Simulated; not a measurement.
`BN=CC` + `[OH][Al]([Cl])[Cl]` → `B[O][Al]([Cl])[Cl]` + `CC=N` at 600 K and 1 bar (ligand exchange at a B–N bond).

Computed with an electronic-structure code on PBE0-D4/def2-TZVP structures; ΔE is electronic, products minus reactants. CBS: MP2 limit from def2 TZ/QZ plus the TZ coupled-cluster correction, frozen cores. One conformer a species, not always the lowest.

```tsv
species	CCSD(T)/CBS energy (Eh)	H − E (kJ/mol)	S (J/(mol·K))
`BN=CC`	-159.20986	258.6	369.6
`[OH][Al]([Cl])[Cl]`	-1237.55309	88.2	383.9
`B[O][Al]([Cl])[Cl]`	-1262.97636	131.0	441.0
`CC=N`	-133.79309	216.6	315.6
```

H − E and S are ideal-gas, rigid-rotor, harmonic terms from PBE0-D4/def2-TZVP, for one conformer and one mirror image of each species. 1 Eh = 2625.50 kJ/mol, R = 8.31446 J/(mol·K).

Q: By hand: ΔE, ΔH, ΔS and ΔG.

A: ΔE = (-1262.97636) + (-133.79309) − (-159.20986) − (-1237.55309) = -0.00650 Eh = -17.1 kJ/mol. Δ(H − E) = 131.0 + 216.6 − 258.6 − 88.2 = 0.8, so ΔH = -16.3 kJ/mol. ΔS = 441.0 + 315.6 − 369.6 − 383.9 = 3.1 J/(mol·K). ΔG = -16.3 − 600 × (3.1)/1000 = -18.2 kJ/mol.

Q: By hand: the equilibrium constant, and the temperature at which ΔG would vanish if ΔH and ΔS stayed fixed.

A: log₁₀ K = −ΔG/(RT ln 10) = 1.6. ΔH and −TΔS have one sign here, so there is no such temperature. One of them is within its doubt of zero, so this could turn.

The number of gas molecules stays the same, so ΔS is small and ΔH decides. A doubt of 5 kJ/mol in ΔE shifts log₁₀ K by 0.4 here. Other conformers and mirror images would add mixing entropy, several J/(mol·K) or more a flexible species. These are equilibria of isolated gas molecules and say nothing of rates. Largest T1 diagnostic: 0.015 (customary marks: 0.02 for closed shells, 0.045 for open ones).

Wall times of runs on species here (5 to 10 atoms): PBE0-D4/def2-TZVP relaxation (4 runs), 13 to 31 s each; PBE0-D4/def2-TZVP vibrational analysis (4 runs), 29 s to 2.4 min each. They ran on 2 to 4 threads of Arm Neoverse V1 or Arm Neoverse V2 (where recorded). Some hosts were shared, and the program was a development build.
